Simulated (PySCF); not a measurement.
Isomers of C7H9OPS.

All values: PBE0/pcSseg-1 (PySCF) at GFN2-xTB geometries, gas phase, one conformer each.

Task: Rank by the highest IAO charge on any atom, lowest value first.
A. `[CH3:1][C@@H:2]1[CH2:3][P@@:4]1(=[S:5])[c:6]1[cH:7][cH:8][cH:9][o:10]1` with C3–P4–C6–C7 -159°
B. `[CH:1]#[C:2][P@:3](=[S:4])([C:5]([CH3:6])=[O:7])[CH:8]1[CH2:9][CH2:10]1` with C2–P3–C5–C6 65°, C2–P3–C8–C9 -90°
C. `[CH3:1][S:2][c:3]1[o:4][cH:5][p:6][c:7]1[CH:8]1[CH2:9][CH2:10]1` with C1–S2–C3–O4 -1°, P6–C7–C8–C9 35°
D. `[CH2:1]=[C:2]([CH3:3])[P@@H:4](=[O:5])[c:6]1[cH:7][cH:8][cH:9][s:10]1` with C1–C2–P4–O5 -16°, C2–P4–C6–C7 -120°
E. `[CH3:1][O:2][c:3]1[s:4][cH:5][p:6][c:7]1[CH:8]1[CH2:9][CH2:10]1` with C1–O2–C3–S4 1°, P6–C7–C8–C9 34°
F. `[CH2:1]=[CH:2][P@@:3]([CH3:4])(=[S:5])[c:6]1[cH:7][cH:8][o:9][cH:10]1` with C1–C2–P3–C4 -19°, C2–P3–C6–C7 48°

Result: C (+0.274 e), E (+0.331 e), A (+0.999 e), B (+1.042 e), F (+1.127 e), D (+1.435 e).

Task: Rank by HOMO–LUMO gap, highest first.
A. `[CH2:1]=[CH:2][P@@:3]([CH3:4])(=[S:5])[c:6]1[cH:7][cH:8][o:9][cH:10]1` with C1–C2–P3–C4 -19°, C2–P3–C6–C7 48°
B. `[CH3:1][S:2][c:3]1[o:4][cH:5][p:6][c:7]1[CH:8]1[CH2:9][CH2:10]1` with C1–S2–C3–O4 -1°, P6–C7–C8–C9 35°
C. `[CH2:1]=[CH:2][CH2:3][P@@H:4](=[O:5])[c:6]1[cH:7][cH:8][cH:9][s:10]1` with C1–C2–C3–P4 105°, C2–C3–P4–O5 59°, C3–P4–C6–C7 -129°

Result: C (6.06 eV), A (5.53 eV), B (5.03 eV).

Task: Rank by the highest Hirshfeld charge on any atom, lowest value first.
A. `[CH3:1][O:2][c:3]1[s:4][cH:5][p:6][c:7]1[CH:8]1[CH2:9][CH2:10]1` with C1–O2–C3–S4 1°, P6–C7–C8–C9 34°
B. `[CH2:1]=[CH:2][P@@:3]([CH3:4])(=[S:5])[c:6]1[cH:7][cH:8][o:9][cH:10]1` with C1–C2–P3–C4 -19°, C2–P3–C6–C7 48°
C. `[CH3:1][C@@H:2]1[CH2:3][P@@:4]1(=[S:5])[c:6]1[cH:7][cH:8][cH:9][o:10]1` with C3–P4–C6–C7 -159°
D. `[CH3:1][S:2][c:3]1[o:4][cH:5][p:6][c:7]1[CH:8]1[CH2:9][CH2:10]1` with C1–S2–C3–O4 -1°, P6–C7–C8–C9 35°
E. `[O:1]=[P:2]1([c:3]2[cH:4][cH:5][cH:6][s:7]2)[CH2:8][CH2:9][CH2:10]1` with O1–P2–C3–C4 0°, O1–P2–C8–C9 134°, P2–C8–C9–C10 -17°, C8–C9–C10–P2 17°, O1–P2–C10–C9 -134°
F. `[CH2:1]=[CH:2][CH2:3][P@@H:4](=[O:5])[c:6]1[cH:7][cH:8][cH:9][s:10]1` with C1–C2–C3–P4 105°, C2–C3–P4–O5 59°, C3–P4–C6–C7 -129°

Result: D (+0.057 e), A (+0.103 e), C (+0.294 e), B (+0.346 e), F (+0.398 e), E (+0.420 e).

All values together:

```tsv
SMILES	μ (D)	HOMO (eV)	LUMO (eV)	lowest IAO charge (e)	highest IAO charge (e)	lowest Hirshfeld charge (e)	highest Hirshfeld charge (e)
O=P1(c2cccs2)CCC1	3.70	-7.30	-1.19	-0.894 (O)	+1.521 (P)	-0.393 (O)	+0.420 (P)
C#C[P@](=S)(C(C)=O)C1CC1	3.28	-6.67	-1.72	-0.572 (S)	+1.042 (P)	-0.271 (S)	+0.341 (P)
C[C@@H]1C[P@@]1(=S)c1ccco1	4.25	-6.29	-0.88	-0.554 (S)	+0.999 (P)	-0.293 (S)	+0.294 (P)
COc1scpc1C1CC1	2.52	-6.15	-1.12	-0.587 (C)	+0.331 (P)	-0.159 (C)	+0.103 (S)
C=CC[P@@H](=O)c1cccs1	3.59	-7.30	-1.24	-0.919 (O)	+1.443 (P)	-0.394 (O)	+0.398 (P)
C=C(C)[P@@H](=O)c1cccs1	3.76	-7.29	-1.21	-0.918 (O)	+1.435 (P)	-0.387 (O)	+0.394 (P)
CSc1ocpc1C1CC1	1.65	-5.88	-0.85	-0.499 (C)	+0.274 (P)	-0.118 (C)	+0.057 (H)
C=C[P@@](C)(=S)c1ccoc1	4.91	-6.41	-0.88	-0.653 (C)	+1.127 (P)	-0.335 (S)	+0.346 (P)
```

Conformers: `[O:1]=[P:2]1([c:3]2[cH:4][cH:5][cH:6][s:7]2)[CH2:8][CH2:9][CH2:10]1` with O1–P2–C3–C4 0°, O1–P2–C8–C9 134°, P2–C8–C9–C10 -17°, C8–C9–C10–P2 17°, O1–P2–C10–C9 -134°; `[CH:1]#[C:2][P@:3](=[S:4])([C:5]([CH3:6])=[O:7])[CH:8]1[CH2:9][CH2:10]1` with C2–P3–C5–C6 65°, C2–P3–C8–C9 -90°; `[CH3:1][C@@H:2]1[CH2:3][P@@:4]1(=[S:5])[c:6]1[cH:7][cH:8][cH:9][o:10]1` with C3–P4–C6–C7 -159°; `[CH3:1][O:2][c:3]1[s:4][cH:5][p:6][c:7]1[CH:8]1[CH2:9][CH2:10]1` with C1–O2–C3–S4 1°, P6–C7–C8–C9 34°; `[CH2:1]=[CH:2][CH2:3][P@@H:4](=[O:5])[c:6]1[cH:7][cH:8][cH:9][s:10]1` with C1–C2–C3–P4 105°, C2–C3–P4–O5 59°, C3–P4–C6–C7 -129°; `[CH2:1]=[C:2]([CH3:3])[P@@H:4](=[O:5])[c:6]1[cH:7][cH:8][cH:9][s:10]1` with C1–C2–P4–O5 -16°, C2–P4–C6–C7 -120°; `[CH3:1][S:2][c:3]1[o:4][cH:5][p:6][c:7]1[CH:8]1[CH2:9][CH2:10]1` with C1–S2–C3–O4 -1°, P6–C7–C8–C9 35°; `[CH2:1]=[CH:2][P@@:3]([CH3:4])(=[S:5])[c:6]1[cH:7][cH:8][o:9][cH:10]1` with C1–C2–P3–C4 -19°, C2–P3–C6–C7 48°.

Run times: 8 timed runs behind this (PBE0/pcSseg-1 NMR shielding; inputs of 19 atoms) needed 40 s to 3.2 min of wall time each (median 99 s), on one thread of Arm Neoverse V1 or Arm Neoverse V2 (where recorded). Some hosts were shared with other jobs, which can slow a run.
